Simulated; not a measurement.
Consider the ligand exchange at a Ge–O bond: `FC(F)(F)[O][GeH2][Cl]` + `N[Si](F)(F)Cl` → `F[Si](F)(Cl)[NH][GeH2][Cl]` + `OC(F)(F)F`.

Program: an electronic-structure code. Geometries: PBE0-D4/def2-TZVP. ΔE: electronic, gas phase. CCSD(T)/CBS is the MP2 limit (def2-TZVPP, def2-QZVPP) plus CCSD(T) − MP2 in def2-TZVPP, frozen cores. This one scheme is used for every species. Functionals use def2-TZVPP. For Ge outer-core shells are correlated without core-valence functions, which leaves a few kJ/mol of doubt a bond. Scalar relativity is left out up to krypton. One conformer a species, not always the lowest.

`FC(F)(F)[O][GeH2][Cl]`:

Z-matrix (Å, degrees):
```
C
F 1 1.329
F 1 1.335 2 107.7
F 1 1.348 2 107.5 3 -114.7
O 1 1.328 2 110.0 3 122.6
Ge 5 1.801 1 124.5 2 150.3
Cl 6 2.131 5 108.4 1 60.3
H 6 1.523 5 101.9 1 176.3
H 6 1.526 5 109.2 1 -58.3
```

`N[Si](F)(F)Cl`:

Cartesian coordinates in Å:
```
N -0.030 0.322 1.041
Si 0.109 -0.047 -0.589
F -0.459 1.159 -1.431
F 1.633 -0.263 -0.932
Cl -0.864 -1.707 -1.237
H 0.481 -0.196 1.737
H -0.871 0.731 1.411
```

`F[Si](F)(Cl)[NH][GeH2][Cl]`:

Z-matrix (Å, degrees):
```
Si
F 1 1.579
Cl 1 2.019 2 108.3
F 1 1.578 2 104.7 3 117.1
N 1 1.684 2 112.3 3 -121.6
Ge 5 1.834 1 129.5 2 119.3
H 5 1.011 1 116.1 2 -72.2
Cl 6 2.153 5 109.6 1 77.7
H 6 1.530 5 107.0 1 -166.4
H 6 1.525 5 109.8 1 -40.0
```

`OC(F)(F)F`:

Z-matrix (Å, degrees):
```
C
F 1 1.340
F 1 1.319 2 108.6
O 1 1.341 2 112.3 3 -120.0
F 1 1.340 2 106.5 3 116.8
H 4 0.964 1 109.1 2 -59.9
```

```
        level  ΔE (eV)
      ωB97X-V     0.16
       B2PLYP     0.18
 HF/CBS(def2)     0.22
MP2/CBS(def2)     0.09
```

What does CCSD(T)/CBS give? (Best estimate.)

The calculation gave: +0.11 eV. The listed levels differ from it by 0.05, 0.07, 0.11, -0.02 eV.

Largest T1 diagnostic among the species: 0.011.

The D4 term adds −0.07 eV with B3LYP and −0.04 eV with PBE0; it sums over pairs of atoms, weighted by their polarisabilities, and B3LYP, whose exchange is more repulsive, gets the larger term. In def2-TZVPP, CCSD(T) changes the Hartree–Fock value by −0.10 eV (the triples alone add −0.01 eV) and MP2 changes it by −0.12 eV.

B3LYP here is the variant with VWN-RPA as its local correlation; programs differ in this.

CCSD(T)/CBS has its own doubt, a few kJ/mol and more with outer-core shells, so smaller differences from it don't rank the levels.

Wall times of runs on species here (6 to 10 atoms): PBE0-D4/def2-TZVPP single point (4 runs), 1.6 to 8.5 s each on 2 threads, plus one NVIDIA H100 GPU for 2 of the runs; wB97X-V/def2-TZVPP single point (4 runs), 2.2 to 51 s each on 2 threads, plus one NVIDIA H100 GPU for 2 of the runs; MP2/def2-QZVPP single point (3 runs), 3.9 to 11 s each on 2 threads, plus one NVIDIA H100 GPU for 2 of the runs; PBE0-D4/def2-TZVP relaxation (4 runs), 16 s to 1.7 min each on 2 threads, plus one NVIDIA H100 GPU for 2 of the runs; CCSD(T)/def2-QZVPP single point, 40 s on one NVIDIA H100 GPU, with 2 threads; PBE0-D4/def2-TZVP vibrational analysis, 60 s on 2 threads. The processor was AMD EPYC 7R13 (where recorded). Some hosts and some GPUs were shared, and the program was a development build.
